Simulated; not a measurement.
Species: Gd III. Configuration: [Kr] 4d10 4f7 5s2 5p5.75 5d1 5f0.25 (fractional occupations, a model configuration).

All-electron calculation, scalar-relativistic Kohn-Sham, BLYP, spin-polarised, spherical densities, finite nucleus; open shells are filled with parallel spins first (spin-orbit coupling, left out, can overturn this in heavy ions); Fermi nuclear charge, rms radius 5.1569 fm. Program: a radial shooting solver on a logarithmic mesh with Libxc functionals.

Energy parts (hartree):
part                       energy
total                 -11270.4256
kinetic                12100.7681
electron-nucleus      -27455.3563
Hartree                 4333.5004
exchange-correlation    -249.3377

Orbitals (lengths in bohr, moments of r in powers of bohr; <r^-3> diverges for s and p1/2; r(max) is where P^2 peaks; r(90%) holds 90 % of the orbital's charge):
orbital  occ.  eigenvalue (hartree)  r(90%)   <r^-3>      <r>   r(max)
1s up       1             -1841.740  0.0396        -  0.02191  0.01392
1s down     1             -1841.739  0.0396        -  0.02191  0.01392
2s up       1             -304.5658   0.144        -  0.09328  0.07901
2s down     1             -304.5622   0.144        -  0.09328  0.07901
2p up       3             -271.1332   0.134    11430  0.08236  0.06394
2p down     3             -271.1303   0.134    11430  0.08236  0.06394
3s up       1             -67.97537   0.359        -   0.2445   0.2243
3s down     1             -67.87868   0.358        -   0.2443   0.2242
3p up       3             -57.61614   0.364     2394   0.2431   0.2201
3p down     3             -57.51983   0.363     2400   0.2429   0.2200
3d up       5             -43.91901   0.345    323.0   0.2213   0.1801
3d down     5             -43.84424   0.344    323.8   0.2210   0.1799
4s up       1             -14.22086   0.794        -   0.5530   0.5156
4s down     1             -13.99197   0.794        -   0.5531   0.5155
4p up       3             -10.80553   0.851    535.6   0.5853   0.5381
4p down     3             -10.57923   0.852    534.3   0.5856   0.5379
4d up       5              -6.07946   0.955    60.44   0.6359   0.5589
4d down     5              -5.85700   0.958    60.17   0.6371   0.5587
5s up       1              -2.44992    1.90        -    1.321    1.190
5s down     1              -2.32056    1.93        -    1.339    1.201
5p up       3              -1.60795    2.24    76.22    1.534    1.344
5p down  2.75              -1.50324    2.29    71.71    1.565    1.363
4f up       7              -0.96621    1.44    8.225   0.8463   0.5661
4f down     0              -0.76604    1.54    7.872   0.8870   0.5690
5d up       1              -0.63079    3.49    4.239    2.280    1.840
6s up       0              -0.60351    4.72        -    3.299    2.983
6s down     0              -0.57652    4.82        -    3.380    3.073
5d down     0              -0.57474    3.70    3.646    2.403    1.913
6p up       0              -0.43439    5.80    10.57    4.033    3.625
5f up    0.25              -0.18992    9.38  0.07342    6.329    5.596

The highest occupied level is 5f up at -5.168 eV. The configuration is held as typed, so some empty levels lie below it. Summed over all electrons, <r^2> = 52.40 bohr^2, which gives a Langevin (diamagnetic) susceptibility term of -41.5 x 10^-6 cm^3/mol.

Cost: the calculation behind this took 0.37 s of wall time on one thread (processor not recorded).
